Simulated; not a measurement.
Species: Ni XVIII. Configuration: [Ne] 3s1 (the NIST ground configuration). Method: scalar-relativistic Kohn-Sham, PBE, spin-polarised, spherical densities, finite nucleus; open shells are filled with parallel spins first; Fermi nuclear charge, rms radius 3.7757 fm; computed with a radial shooting solver on a logarithmic mesh with Libxc functionals.

Unscreened Slater integrals over Kohn-Sham orbitals (hartree). They are taken over the spin-up orbitals.

\begin{tabular}{lr}
integral & value \\ \hline
F0(3s,3s) & 1.4735 \\
F0(3s,2p) & 1.9315 \\
G1(3s,2p) & 0.19620 \\
F0(3s,2s) & 1.8926 \\
G0(3s,2s) & 0.15543 \\
F0(3s,1s) & 2.1928 \\
G0(3s,1s) & 0.10178 \\
F0(2p,2p) & 4.3156 \\
F2(2p,2p) & 2.0427 \\
F0(2p,2s) & 3.9693 \\
G1(2p,2s) & 2.2816 \\
F0(2p,1s) & 5.9026 \\
G1(2p,1s) & 1.0231 \\
F0(2s,2s) & 3.7470 \\
F0(2s,1s) & 5.2636 \\
G0(2s,1s) & 0.49006 \\
F0(1s,1s) & 17.405 \\
\end{tabular}

Time and hardware: the calculation behind this took 0.09 s (wall time) on one thread (processor not recorded).
